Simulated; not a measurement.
Values are calculated unless marked as measured or tabulated.
Species: Tm2+. Configuration: [Xe] 4f13 (the NIST ground configuration).

Level of theory: scalar-relativistic Kohn-Sham, r2SCAN, spin-polarised, spherical densities, finite nucleus; open shells are filled with parallel spins first (spin-orbit coupling, left out, can overturn this in heavy ions); meta-GGA in the generalised Kohn-Sham scheme; Fermi nuclear charge, rms radius 5.2256 fm (a radial shooting solver on a logarithmic mesh with Libxc functionals).

Energy parts (hartree):
| part | energy |
|---|---|
| total | -13566.7419 |
| kinetic | 14743.8849 |
| electron-nucleus | -33308.8753 |
| Hartree | 5283.5932 |
| exchange-correlation | -285.3446 |

Orbitals (lengths in bohr, moments of r in powers of bohr):
1s up: occ. 1; eigenvalue (hartree) -2181.940; <r^4> 8.090e-07
1s down: occ. 1; eigenvalue (hartree) -2181.940; <r^4> 8.090e-07
2s up: occ. 1; eigenvalue (hartree) -369.4321; <r^4> 0.0001250
2s down: occ. 1; eigenvalue (hartree) -369.4320; <r^4> 0.0001249
2p up: occ. 3; eigenvalue (hartree) -326.1381; <r^4> 0.00009557
2p down: occ. 3; eigenvalue (hartree) -326.1379; <r^4> 0.00009557
3s up: occ. 1; eigenvalue (hartree) -83.76562; <r^4> 0.004676
3s down: occ. 1; eigenvalue (hartree) -83.74427; <r^4> 0.004673
3p up: occ. 3; eigenvalue (hartree) -70.58991; <r^4> 0.004962
3p down: occ. 3; eigenvalue (hartree) -70.56854; <r^4> 0.004959
3d up: occ. 5; eigenvalue (hartree) -54.30591; <r^4> 0.003896
3d down: occ. 5; eigenvalue (hartree) -54.28954; <r^4> 0.003892
4s up: occ. 1; eigenvalue (hartree) -17.11518; <r^4> 0.1140
4s down: occ. 1; eigenvalue (hartree) -17.07102; <r^4> 0.1141
4p up: occ. 3; eigenvalue (hartree) -12.76691; <r^4> 0.1513
4p down: occ. 3; eigenvalue (hartree) -12.72317; <r^4> 0.1513
4d up: occ. 5; eigenvalue (hartree) -6.96571; <r^4> 0.2365
4d down: occ. 5; eigenvalue (hartree) -6.92217; <r^4> 0.2371
4f up: occ. 7; eigenvalue (hartree) -0.65316; <r^4> 2.375
4f down: occ. 6; eigenvalue (hartree) -0.61503; <r^4> 2.636
5s up: occ. 1; eigenvalue (hartree) -2.56028; <r^4> 4.361
5s down: occ. 1; eigenvalue (hartree) -2.54114; <r^4> 4.426
5p up: occ. 3; eigenvalue (hartree) -1.56081; <r^4> 9.036
5p down: occ. 3; eigenvalue (hartree) -1.54844; <r^4> 9.193
5d up: occ. 0; eigenvalue (hartree) -0.47280; <r^4> 84.18
5d down: occ. 0; eigenvalue (hartree) -0.46888; <r^4> 86.72
6s up: occ. 0; eigenvalue (hartree) -0.51532; <r^4> 226.3
6s down: occ. 0; eigenvalue (hartree) -0.51304; <r^4> 230.1

The highest occupied level is 4f down at -16.736 eV. For comparison, the ionisation energy in NIST's Atomic Spectra Database is 23.66 eV (semi-empirical). In exact Kohn-Sham theory the highest level is minus the ionisation energy, but local and semilocal functionals leave it too shallow, through self-interaction and a potential that decays too fast; potentials with the right tail come closer.

Cost: the run behind this took 0.26 s on one thread (processor not recorded).
